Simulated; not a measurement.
The rutherfordium ion Rf+, configuration [Rn] 5f14 7s2 6f1 (not the ground configuration). Method: Dirac Kohn-Sham, PBE, spin-unpolarised, spherical densities, point nucleus; open shells fill j = l - 1/2 first; computed with a radial shooting solver on a logarithmic mesh with Libxc functionals.

Spin-orbit splittings of the eigenvalues, e(l+1/2) - e(l-1/2), with zeta = 2 splitting/(2l+1) and mean radii in bohr:

shell  occ.  splitting (eV)  zeta (eV)  <r> j=l-1/2  <r> j=l+1/2
2p        6            7211       4807      0.03659      0.04864
3p        6            1714       1143       0.1129       0.1344
3d       10           317.4      126.9       0.1151       0.1211
4p        6           473.5      315.7       0.2574       0.2977
4d       10           81.64      32.66       0.2904       0.3016
4f       14           23.20      6.628       0.2827       0.2880
5p        6           126.8      84.55       0.5390       0.6225
5d       10           18.45      7.379       0.6733       0.7010
5f       14           2.993     0.8552       0.9248       0.9533
6p        6           20.86      13.90        1.254        1.516
6f        1        0.007770   0.002220        7.941        7.981

The run behind this took 0.23 s on one thread (processor not recorded).
